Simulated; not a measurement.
```yaml
crystal:
  periodic: [false, false, false]
  atoms:
    - {symbol: C, position_ang: [-0.667401, -1.611898, 0.334146]}
    - {symbol: C, position_ang: [0.319004, -0.663785, 0.118238]}
    - {symbol: C, position_ang: [-0.319005, 0.663780, -0.118266]}
    - {symbol: C, position_ang: [0.667398, 1.611881, -0.334231]}
    - {symbol: C, position_ang: [1.952260, 0.939250, -0.245722]}
    - {symbol: C, position_ang: [3.253623, 1.443777, -0.385793]}
    - {symbol: C, position_ang: [4.329859, 0.552730, -0.248353]}
    - {symbol: C, position_ang: [4.122281, -0.826436, 0.025573]}
    - {symbol: C, position_ang: [2.833031, -1.353398, 0.169829]}
    - {symbol: C, position_ang: [1.739205, -0.480480, 0.036333]}
    - {symbol: C, position_ang: [-1.739208, 0.480460, -0.036435]}
    - {symbol: C, position_ang: [-2.833037, 1.353358, -0.170042]}
    - {symbol: C, position_ang: [-4.122284, 0.826415, -0.025693]}
    - {symbol: C, position_ang: [-4.329850, -0.552673, 0.248634]}
    - {symbol: C, position_ang: [-3.253606, -1.443670, 0.386335]}
    - {symbol: C, position_ang: [-1.952252, -0.939201, 0.245974]}
    - {symbol: H, position_ang: [-0.535840, -2.682949, 0.537506]}
    - {symbol: H, position_ang: [0.535843, 2.682955, -0.537479]}
    - {symbol: H, position_ang: [3.429051, 2.508412, -0.597801]}
    - {symbol: H, position_ang: [5.359521, 0.926357, -0.354166]}
    - {symbol: H, position_ang: [4.995046, -1.488695, 0.125642]}
    - {symbol: H, position_ang: [2.683084, -2.421627, 0.381759]}
    - {symbol: H, position_ang: [-2.683099, 2.421526, -0.382284]}
    - {symbol: H, position_ang: [-4.995060, 1.488612, -0.126085]}
    - {symbol: H, position_ang: [-5.359519, -0.926335, 0.354255]}
    - {symbol: H, position_ang: [-3.429044, -2.508345, 0.598135]}
basis:
  gaussian: {orbitals: def2-TZVP, initial_orbitals: start.molden}
total_charge: 1
magnetization: {spin_polarized: true, initial_magnetization: 1}
hamiltonian: {xc: pbe0, dispersion: d4}
scf: {omitted_lower_state_checks: [starts]}
output: {orbitals: {seedname: orbitals}}
```

The file start.molden holds the orbitals of an earlier run on this structure, at another level or in another basis.

```sh
$ dft run in.yaml --threads 4 --pin off --events-out ev --progress --plain --max-ram 6963MiB
```

Does this run fit into the memory that it is given?

No. It has 556 basis functions, and the program plans for 9 GiB where 7 GiB are given.

The PBE0-D4/def2-TZVP single point behind this (26 atoms in its input) lasted 18 s of wall time on 4 threads of Arm Neoverse V1. The host was shared, and the program was a development build.
